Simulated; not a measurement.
Valence configurations of Np+ (all share [Rn]). Calculated with a radial shooting solver on a logarithmic mesh with Libxc functionals: scalar-relativistic Kohn-Sham, BLYP, spin-unpolarised, spherical densities, point nucleus. Energies are relative to 5f4 6d1 7s1; eigenvalues in eV.

| valence | E (eV) | e(5f) | e(6d) | e(7p) | e(7s) |
|---|---|---|---|---|---|
| 5f4.5 6d0.5 7s1 | -0.958 | -8.645 | -7.300 | - | -9.150 |
| 5f4.5 6d1 7s0.5 | -0.008 | -8.103 | -6.951 | - | -8.902 |
| 5f4 6d1 7s1 | 0.000 | -10.205 | -7.798 | - | -9.439 |
| 5f3.5 6d1 7s1.5 | 0.841 | -12.512 | -8.718 | - | -9.992 |
| 5f4 6d1 7s0.5 7p0.5 | 2.057 | -10.886 | -8.338 | -5.708 | -9.870 |
| 5f3 6d2 7s1 | 3.615 | -13.567 | -8.802 | - | -9.970 |
| 5f3.5 6d0.5 7s1 7p1 | 4.781 | -14.565 | -10.225 | -6.465 | -11.108 |
| 5f3 6d3 | 4.919 | -12.274 | -7.986 | - | - |
| 5f2 6d2 7s1 7p1 | 14.210 | -20.038 | -11.847 | -6.811 | -11.870 |
| 5f2.5 6d0.5 7s1 7p2 | 15.573 | -21.044 | -13.296 | -7.593 | -12.980 |

NIST lists [Rn] 5f4 6d1 7s1 as the ground configuration; this level of theory puts 5f4.5 6d0.5 7s1 lower, by 0.958 eV. The energies are those of spherical spin-averaged densities, not of single terms.

Time and hardware: 10 timed runs behind this needed 0.25 to 0.29 s of wall time each (median 0.28 s), on one thread (processor not recorded).
